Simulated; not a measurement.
**Worked example: the step energy**

An elementary step of CH₁₀AlO₃Si, doublet (CH₆AlOSi ([CH3][Al][O][SiH3]) + H₂O + H₂O → CH₄AlO ([CH3][Al][OH]) + SiH₄O ([OH][SiH3]) + H₂O (still joined by a long Al–O bond); Al–O, H–O, H–O broken or loosened, Al–O, O–H, H–O formed or tightened). “Start” and “end” are the PBE0-D4/def2-TZVP structures reached by relaxing down either side of its saddle point, with the molecules still in contact.

Program: an electronic-structure code. Basis: def2-TZVPP and def2-QZVPP. Cores are frozen in the correlated methods; orbitals are unrestricted.

Energies in eV:

| quantity | end | start |
| --- | --- | --- |
| Hartree–Fock, triple zeta (X = 3) | -21752.03277 | -21752.31579 |
| Hartree–Fock, quadruple zeta (X = 4) | -21752.85356 | -21753.13725 |
| MP2 correlation, X = 3 | -31.05131 | -30.95438 |
| MP2 correlation, X = 4 | -33.43265 | -33.32947 |
| CCSD(T) correlation, X = 3 | -33.47567 | -33.38564 |

Question: Work out the step energy at the basis limit: extrapolate Hartree–Fock as E(X) = E∞ + A exp(−7.88 √X) and the MP2 correlation as E(X) = E∞ + B X^−2.97 (the exponents that Neese and Valeev fitted for def2-TZVPP and QZVPP), then add CCSD(T) − MP2 in triple zeta.

Answer: Each step is linear, so take the differences first (end − start): Hartree–Fock 0.28302 (X = 3) and 0.28369 (X = 4); MP2 correlation -0.09693 and -0.10318; CCSD(T) correlation -0.09003.
Two points give E∞ = E(4) + w [E(4) − E(3)], with w = 1/(exp(7.88 (2 − √3)) − 1) = 0.1377 for Hartree–Fock and w = 1/((4/3)^2.97 − 1) = 0.7407 for the correlation.
Hartree–Fock: 0.28369 + 0.1377 × 0.00067 = 0.2838 eV.
MP2 correlation: -0.10318 + 0.7407 × (-0.00625) = -0.1078 eV.
CCSD(T) − MP2: -0.09003 − (-0.09693) = 0.0069 eV.
Sum: 0.2838 + (-0.1078) + 0.0069 = 0.1829 eV, or 4.22 kcal/mol. Plain CCSD(T) in triple zeta gives 0.1930 eV, so the larger basis shifts the result by -0.0101 eV.

No T1 diagnostic of these runs exceeds 0.013. ⟨S²⟩ of the unrestricted Hartree–Fock references: 0.75 (a pure state has 0.75).

Labels in which every atom is bracketed show which atoms are joined, not bond orders.

For scale, one of the runs: CCSD(T)/def2-TZVPP, 348 basis functions, launched by `dft run in.yaml --threads 4 --pin off --events-out ev --progress --plain --max-ram 66560MiB --backend cuda --devices 0, --max-vram 37GiB`. Time: 30 s of wall clock on 4 CPU threads of an AMD EPYC 7R13 and a share of one NVIDIA H100; the host was shared. Peak host memory: 0.88 GiB.
